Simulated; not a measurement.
The numbers below are computed, except where a source is named.
All-electron atom: the dubnium ion Db+ in [Rn] 5f14 6d2 7s2. Level of theory: non-relativistic Kohn-Sham, TPSS, spin-polarised, spherical densities, point nucleus; open shells are filled with parallel spins first (spin-orbit coupling, left out, can overturn this in heavy ions); meta-GGA in the generalised Kohn-Sham scheme; relativity is left out, which matters for an element this heavy (a radial shooting solver on a logarithmic mesh with Libxc functionals).

Normalised radial functions P(r) = r R(r), r in bohr:

r,5f up,6p up,7s down
0.0009044,0.0000,0.0009,0.0119
0.001245,0.0000,0.0017,0.0158
0.001715,0.0000,0.0032,0.0206
0.002362,0.0000,0.0059,0.0264
0.003253,0.0000,0.0107,0.0328
0.004479,0.0000,0.0190,0.0389
0.006169,0.0000,0.0329,0.0431
0.008495,0.0002,0.0549,0.0425
0.0117,0.0005,0.0871,0.0331
0.01611,0.0017,0.1280,0.0115
0.02219,0.0051,0.1677,-0.0218
0.03055,0.0150,0.1811,-0.0567
0.04208,0.0410,0.1298,-0.0693
0.05794,0.1018,-0.0109,-0.0327
0.07916,0.2193,-0.1858,0.0452
0.109,0.4094,-0.2438,0.0976
0.1501,0.6088,-0.0304,0.0319
0.2067,0.6420,0.2949,-0.1057
0.2847,0.3046,0.2608,-0.1016
0.3921,-0.3788,-0.2340,0.0978
0.54,-1.0218,-0.5017,0.1786
0.7436,-1.1911,-0.0097,-0.0593
1.024,-0.9046,0.7259,-0.2934
1.41,-0.4927,0.9649,-0.1613
1.942,-0.1930,0.6643,0.2486
2.674,-0.0513,0.2693,0.5729
3.683,-0.0084,0.0625,0.5893
5.072,-0.0007,0.0070,0.3431
6.985,0.0000,0.0003,0.1143
9.619,0.0000,0.0000,0.0187

5f up: eigenvalue -46.563 eV, 1 radial node at r = 0.332 bohr, <r> = 0.847 bohr, 90 % of the charge inside 1.30 bohr. 6p up: eigenvalue -42.854 eV, 4 radial nodes at r = 0.0568, 0.154, 0.343, 0.747 bohr, <r> = 1.51 bohr, 90 % of the charge inside 2.18 bohr. 7s down: eigenvalue -10.134 eV, 6 radial nodes at r = 0.0182, 0.0668, 0.162, 0.341, 0.700, 1.62 bohr, <r> = 3.57 bohr, 90 % of the charge inside 5.11 bohr.

Timing: the calculation behind this took 0.32 s of wall time on one thread (processor not recorded).
